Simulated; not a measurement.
Consider the ligand exchange at a B–O bond: `CCOBO` + `[NH2][AlH2]` → `OB[NH][AlH2]` + ethanol.

Computed with an electronic-structure code on PBE0-D4/def2-TZVP structures; ΔE is electronic, products minus reactants. CCSD(T)/CBS is the MP2 limit (def2-TZVPP, def2-QZVPP) plus CCSD(T) − MP2 in def2-TZVPP, frozen cores. This one scheme is used for every species. DFT in def2-TZVPP. B3LYP here is the variant with VWN-RPA as its local correlation; programs differ in this. One conformer a species, not always the lowest.

`CCOBO`:

```xyz
12

C     0.637    0.535    1.516
C    -0.070    0.879    0.227
O    -0.699   -0.270   -0.317
B    -0.265   -0.841   -1.467
O    -0.883   -1.952   -1.939
H     1.073    1.434    1.959
H    -0.062    0.102    2.235
H     1.439   -0.185    1.340
H     0.633    1.298   -0.501
H    -0.852    1.623    0.405
H     0.657   -0.392   -2.088
H    -1.608   -2.231   -1.370
```

`[NH2][AlH2]`:

Z-matrix (Å, degrees):
```
N
Al 1 1.766
H 1 1.007 2 124.9
H 1 1.007 2 124.9 3 180.0
H 2 1.583 1 117.9 3 -180.0
H 2 1.583 1 117.9 3 0.0
```

`OB[NH][AlH2]`:

Z-matrix (Å, degrees):
```
B
N 1 1.428
O 1 1.364 2 123.1
H 1 1.199 2 120.7 3 -180.0
Al 2 1.788 1 128.4 3 -0.0
H 2 1.010 1 113.2 3 180.0
H 3 0.963 1 114.3 2 0.0
H 5 1.578 2 120.2 1 180.0
H 5 1.587 2 115.5 1 -0.0
```

`CCO`:

Cartesian coordinates in Å:
```
C 0.408 -0.662 -0.478
C -0.581 0.195 0.281
O 0.045 1.142 1.122
H -0.111 -1.414 -1.079
H 1.082 -1.174 0.211
H 1.013 -0.055 -1.160
H -1.189 -0.426 0.943
H -1.269 0.690 -0.419
H 0.602 1.705 0.578
```

```json
{"level": "PBE-D4", "ΔE (kJ/mol)": "37.1", "difference from CCSD(T)/CBS": "-2.0"}
{"level": "r2SCAN-D4", "ΔE (kJ/mol)": "40.5", "difference from CCSD(T)/CBS": "1.4"}
{"level": "PBE0-D4", "ΔE (kJ/mol)": "36.5", "difference from CCSD(T)/CBS": "-2.6"}
{"level": "B3LYP-D4", "ΔE (kJ/mol)": "41.5", "difference from CCSD(T)/CBS": "2.4"}
{"level": "ωB97X-V", "ΔE (kJ/mol)": "40.5", "difference from CCSD(T)/CBS": "1.4"}
{"level": "ωB97M-V", "ΔE (kJ/mol)": "40.1", "difference from CCSD(T)/CBS": "1.0"}
{"level": "B2PLYP", "ΔE (kJ/mol)": "42.5", "difference from CCSD(T)/CBS": "3.4"}
{"level": "PBE", "ΔE (kJ/mol)": "37.9", "difference from CCSD(T)/CBS": "-1.2"}
{"level": "r2SCAN", "ΔE (kJ/mol)": "40.4", "difference from CCSD(T)/CBS": "1.3"}
{"level": "PBE0", "ΔE (kJ/mol)": "37.0", "difference from CCSD(T)/CBS": "-2.1"}
{"level": "B3LYP", "ΔE (kJ/mol)": "43.1", "difference from CCSD(T)/CBS": "4.0"}
{"level": "HF/def2-TZVPP", "ΔE (kJ/mol)": "44.9", "difference from CCSD(T)/CBS": "5.8"}
{"level": "MP2/def2-TZVPP", "ΔE (kJ/mol)": "39.6", "difference from CCSD(T)/CBS": "0.5"}
{"level": "SCS-MP2/def2-TZVPP", "ΔE (kJ/mol)": "40.8", "difference from CCSD(T)/CBS": "1.7"}
{"level": "CCSD/def2-TZVPP", "ΔE (kJ/mol)": "40.3", "difference from CCSD(T)/CBS": "1.2"}
{"level": "CCSD(T)/def2-TZVPP", "ΔE (kJ/mol)": "39.7", "difference from CCSD(T)/CBS": "0.6"}
{"level": "HF/def2-QZVPP", "ΔE (kJ/mol)": "45.2", "difference from CCSD(T)/CBS": "6.1"}
{"level": "MP2/def2-QZVPP", "ΔE (kJ/mol)": "39.4", "difference from CCSD(T)/CBS": "0.3"}
{"level": "SCS-MP2/def2-QZVPP", "ΔE (kJ/mol)": "40.7", "difference from CCSD(T)/CBS": "1.6"}
{"level": "HF/CBS(def2)", "ΔE (kJ/mol)": "45.3", "difference from CCSD(T)/CBS": "6.2"}
{"level": "MP2/CBS(def2)", "ΔE (kJ/mol)": "39.0", "difference from CCSD(T)/CBS": "-0.1"}
{"level": "CCSD/CBS(def2)", "ΔE (kJ/mol)": "39.8", "difference from CCSD(T)/CBS": "0.7"}
{"level": "CCSD(T)/CBS", "ΔE (kJ/mol)": "39.1", "difference from CCSD(T)/CBS": "0"}
```

Largest T1 diagnostic among the species: 0.012.

In def2-TZVPP, CCSD(T) changes the Hartree–Fock value by −5.2 kJ/mol (the triples alone add −0.7 kJ/mol) and MP2 changes it by −5.3 kJ/mol.

CCSD(T)/CBS has its own doubt, a few kJ/mol and more with outer-core shells, so smaller differences from it don't rank the levels.

Wall-clock times of runs on species here (6 to 12 atoms): PBE0-D4/def2-TZVPP single point (4 runs), 1.5 to 2.9 s each on 2 to 4 threads; B3LYP-D4/def2-TZVPP single point (4 runs), 2.5 to 4.2 s each on 2 to 4 threads; B97M-V/def2-TZVPP single point (3 runs), 4.9 to 9.5 s each on 2 threads; PBE0-D4/def2-TZVP relaxation (4 runs), 10 to 24 s each on 2 to 4 threads; CCSD(T)/def2-TZVPP single point (4 runs), 8 s to 2.7 min each on 2 to 4 threads; CCSD(T)/def2-QZVPP single point, 77 s on 2 threads. They ran on Arm Neoverse V1 or Arm Neoverse V2 (where recorded). Some hosts were shared, and the program was a development build.
